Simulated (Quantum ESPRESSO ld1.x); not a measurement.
The mendelevium ion Md40+, 61 electrons, occupied as [Kr] 4d10 4f14 5s1. Method: Dirac Kohn-Sham, relativistic LDA (MacDonald-Vosko exchange, VWN5 correlation), spin-unpolarised, spherical densities, point nucleus; computed with ld1.x of Quantum ESPRESSO 7.5.

Radial electron density D(r) = 4 pi r^2 rho(r):

| r (bohr) | D(r) (e/bohr) |
|---|---|
| 0.0006419 | 23.17 |
| 0.0007295 | 27.06 |
| 0.0008291 | 31.52 |
| 0.0009424 | 36.62 |
| 0.001071 | 42.41 |
| 0.001217 | 48.93 |
| 0.001384 | 56.24 |
| 0.001572 | 64.33 |
| 0.001787 | 73.21 |
| 0.002031 | 82.83 |
| 0.002309 | 93.07 |
| 0.002624 | 103.8 |
| 0.002982 | 114.8 |
| 0.003389 | 125.7 |
| 0.003852 | 136.2 |
| 0.004378 | 145.7 |
| 0.004976 | 153.9 |
| 0.005656 | 160.2 |
| 0.006428 | 164.1 |
| 0.007306 | 165.4 |
| 0.008303 | 164.0 |
| 0.009437 | 160.2 |
| 0.01073 | 154.8 |
| 0.01219 | 148.9 |
| 0.01385 | 144.1 |
| 0.01575 | 142.0 |
| 0.0179 | 144.0 |
| 0.02034 | 150.8 |
| 0.02312 | 161.9 |
| 0.02628 | 175.5 |
| 0.02963 | 187.6 |
| 0.03367 | 196.3 |
| 0.03827 | 197.8 |
| 0.04349 | 191.4 |
| 0.04943 | 179.4 |
| 0.05618 | 167.1 |
| 0.06386 | 160.8 |
| 0.07258 | 164.4 |
| 0.08249 | 176.5 |
| 0.09375 | 189.9 |
| 0.1066 | 194.8 |
| 0.1211 | 185.1 |
| 0.1376 | 163.1 |
| 0.1564 | 139.5 |
| 0.1778 | 126.0 |
| 0.2021 | 127.1 |
| 0.2297 | 136.0 |
| 0.261 | 139.8 |
| 0.2967 | 128.9 |
| 0.3372 | 103.6 |
| 0.3832 | 71.94 |
| 0.4356 | 43.28 |
| 0.495 | 22.75 |
| 0.5626 | 10.54 |
| 0.6395 | 4.304 |
| 0.7268 | 1.511 |
| 0.826 | 0.4354 |
| 0.9388 | 0.09688 |
| 1.067 | 0.01566 |
| 1.213 | 0.001730 |
| 1.378 | 0.0001230 |

D(r) has 4 maxima, at r = 0.00731, 0.0368, 0.105, 0.255 bohr, and minima at 0.0159, 0.0654, 0.187 bohr, inside which lie 2.13, 10.83, 30.63 electrons.

The calculation behind this took 0.74 s (wall time) on one thread of Intel Xeon at 2.6 GHz. The host was shared with other jobs.
